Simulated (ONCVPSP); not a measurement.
Lr ONCV: all-electron and pseudo phase curves

ONCVPSP 4.0.1 input, shortened (lines: element, Z, core and valence counts, functional; n l f; lmax; l rc ep ncon nbas qcut; lloc lpopt rc5 dvloc0; l nproj debl; icmod fcfact rcfact), LDA (Perdew-Wang 92), scalar-relativistic:

```
  Lr 103.00   14    4  -001012      upf
    1    0    2.00
    2    0    2.00
    2    1    6.00
    3    0    2.00
    3    1    6.00
    3    2   10.00
    4    0    2.00
    4    1    6.00
    4    2   10.00
    4    3   14.00
    5    0    2.00
    5    1    6.00
    5    2   10.00
    5    3   14.00
    6    0    2.00
    6    1    6.00
    6    2    1.00
    7    0    2.00
    2
    0    1.90    0.00    4    9    8.40
    1    1.70    0.00    3    6    5.80
    2    2.50    0.00    5    8    4.10
    4    3    1.05   -1.00
    0    2    3.20
    1    2    1.80
    2    1    3.70
    0    0.00    0.00
```

The phase is arctan(r·R′/R) of the radial function R(r), unwrapped; energies in Ha, scanned from -4 to 5 Ha. A pole is an energy at which the radial function vanishes at the test radius. The pseudo phase is shifted by a multiple of π to meet the all-electron one at the reference energy, and phase errors are pseudo minus all-electron; the curves can meet again beyond the range given. Levels narrower than the energy grid can be missing from the lists of poles.

Task: For each channel, where are the poles, and over which energies does the pseudopotential scatter like the atom?

Result:

```csv
channel,radius (bohr),reference energy (Ha),"poles, all-electron","poles, pseudo",unbroken range about the reference energy with phases within 0.05 rad,phase error 1 Ha above the reference energy (rad)
s,1.93,-0.20,-2.31,-2.31,the whole range,-0.000
p,1.73,-1.10,0.47,"0.47, 3.21",below 2.9,-0.000
d,2.54,-0.05,"0.70, 4.85","0.66, 1.87",below 1.0,-0.033
```

Note: ghosts flagged at negative energy: s at -115.8 eV; GHOST(+) flagged for d at 49.9 eV, p at 87.9 eV. A true bound ghost makes a file unfit for plane-wave use.

Phases in the s channel:

| E (Ha) | all-electron | pseudo |
| --- | --- | --- |
| -3.98 | 1.207 | 1.207 |
| -3.74 | 1.149 | 1.149 |
| -3.50 | 1.048 | 1.048 |
| -3.26 | 0.821 | 0.821 |
| -3.02 | 0.075 | 0.075 |
| -2.78 | -1.058 | -1.058 |
| -2.54 | -1.432 | -1.432 |
| -2.30 | -1.577 | -1.577 |
| -2.06 | -1.657 | -1.657 |
| -1.82 | -1.714 | -1.714 |
| -1.58 | -1.760 | -1.760 |
| -1.34 | -1.803 | -1.803 |
| -1.10 | -1.848 | -1.848 |
| -0.86 | -1.897 | -1.897 |
| -0.62 | -1.954 | -1.954 |
| -0.38 | -2.027 | -2.027 |
| -0.14 | -2.124 | -2.124 |
| 0.10 | -2.262 | -2.262 |
| 0.34 | -2.469 | -2.469 |
| 0.58 | -2.780 | -2.780 |
| 0.82 | -3.197 | -3.198 |
| 1.06 | -3.614 | -3.614 |
| 1.30 | -3.924 | -3.924 |
| 1.54 | -4.128 | -4.129 |
| 1.78 | -4.263 | -4.264 |
| 2.02 | -4.357 | -4.358 |
| 2.26 | -4.425 | -4.426 |
| 2.50 | -4.477 | -4.478 |
| 2.74 | -4.518 | -4.519 |
| 2.98 | -4.551 | -4.552 |
| 3.22 | -4.578 | -4.579 |
| 3.46 | -4.602 | -4.603 |
| 3.70 | -4.622 | -4.623 |
| 3.94 | -4.640 | -4.641 |
| 4.18 | -4.656 | -4.657 |
| 4.42 | -4.670 | -4.672 |
| 4.66 | -4.684 | -4.686 |
| 4.90 | -4.697 | -4.699 |

Run time: the ONCVPSP run behind this took 3.5 s on one thread (processor not recorded).
